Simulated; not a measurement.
No78+, configuration [Ar] 3d6 (the NIST ground configuration). Method: scalar-relativistic Kohn-Sham, LDA (Slater exchange, VWN5 correlation), spin-polarised, spherical densities, finite nucleus; open shells are filled with parallel spins first (spin-orbit coupling, left out, can overturn this in heavy ions); Fermi nuclear charge, rms radius 5.9 fm (estimated from 0.836 A^(1/3) + 0.57 fm); computed with a radial shooting solver on a logarithmic mesh with Libxc functionals.

Normalised radial functions P(r) = r R(r), r in bohr:

r	3p up
0.000547	0.0130
0.0006118	0.0155
0.0006788	0.0182
0.0007593	0.0217
0.0008425	0.0255
0.0009349	0.0300
0.001046	0.0358
0.00116	0.0420
0.001287	0.0494
0.00144	0.0587
0.001598	0.0690
0.001787	0.0819
0.001983	0.0961
0.0022	0.1127
0.002461	0.1336
0.002731	0.1564
0.00303	0.1829
0.003389	0.2162
0.003761	0.2521
0.004207	0.2969
0.004668	0.3450
0.005179	0.4000
0.005793	0.4678
0.006428	0.5394
0.00719	0.6264
0.007978	0.7168
0.008852	0.8167
0.009901	0.9345
0.01099	1.0526
0.01219	1.1777
0.01363	1.3176
0.01513	1.4486
0.01692	1.5856
0.01878	1.7025
0.02083	1.8016
0.0233	1.8780
0.02586	1.9096
0.02869	1.8917
0.03209	1.8036
0.03561	1.6463
0.03983	1.3856
0.0442	1.0538
0.04904	0.6367
0.05485	0.1022
0.06086	-0.4545
0.06808	-1.0872
0.07554	-1.6674
0.08382	-2.1980
0.09375	-2.6648
0.104	-2.9602
0.1154	-3.0947
0.1291	-3.0481
0.1433	-2.8375
0.1602	-2.4663
0.1778	-2.0363
0.1973	-1.5787
0.2207	-1.1124
0.2448	-0.7443
0.2717	-0.4592
0.3039	-0.2472
0.3372	-0.1256
0.3771	-0.0536
0.4185	-0.0215

3p up: eigenvalue -11623.9 eV, 1 radial node at r = 0.0559 bohr, <r> = 0.127 bohr, 90 % of the charge inside 0.189 bohr.

Run time: the run behind this took 0.13 s (wall time) on one thread (processor not recorded).
